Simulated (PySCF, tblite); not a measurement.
Isomers of C7H7FN (doublet state). All values are computed: GFN2-xTB (tblite) harmonic vibrations without scaling, gas phase. Errors from tens to a few hundred cm⁻¹ against measured bands are possible. One conformer each. Open shells enter through the occupations alone, without spin polarisation, and single modes of such species can be off by tens of per cent.

Electronic energies: B3LYP/pcH-1 single points on the GFN2-xTB geometries (PySCF, gas phase).

```csv
SMILES,"electronic energy, lowest = 0 (kcal/mol)"
C[C@@H]1C[CH]C(C#N)=C1F,22.3
[CH2]c1ccc(N)cc1F,0.0
[H]/N=C\C1=C[CH][C@H](F)C=C1,22.3
```

Task: How do GFN2-xTB zero-point energies change the relative energies?

Result: 
```
                      SMILES  ZPE (kcal/mol)  of it from modes above 1550 cm⁻¹  electronic (kcal/mol)  with ZPE, lowest = 0 (kcal/mol)  lowest mode (cm⁻¹)  rings
           [CH2]c1ccc(N)cc1F            75.0                              34.5                    0.0                              0.0                 113      1
     C[C@@H]1C[CH]C(C#N)=C1F            75.2                              33.5                   22.3                             22.4                  63      1
[H]/N=C\C1=C[CH][C@H](F)C=C1            74.7                              35.2                   22.3                             22.0                  53      1
```

The zero-point energies span 0.5 kcal/mol, from `[H]/N=C\C1=C[CH][C@H](F)C=C1` to `C[C@@H]1C[CH]C(C#N)=C1F`. The lowest isomer stays, but the order above it changes.

Task: And how do the electronic energies of GFN2-xTB itself compare?

Result: `[CH2]c1ccc(N)cc1F` 0.0; `C[C@@H]1C[CH]C(C#N)=C1F` 23.2; `[H]/N=C\C1=C[CH][C@H](F)C=C1` 23.6 kcal/mol, lowest = 0. Against the energies above, taken from the same isomer `[CH2]c1ccc(N)cc1F`, the largest difference is 1.3 kcal/mol.

Wall time of the runs with 16 atoms in the input: PySCF (3 runs), 94 s to 1.7 min each. They ran on one thread of Arm Neoverse V1 or Arm Neoverse V2. The times give a sense of scale. The hosts were shared with other jobs, which can slow a run.
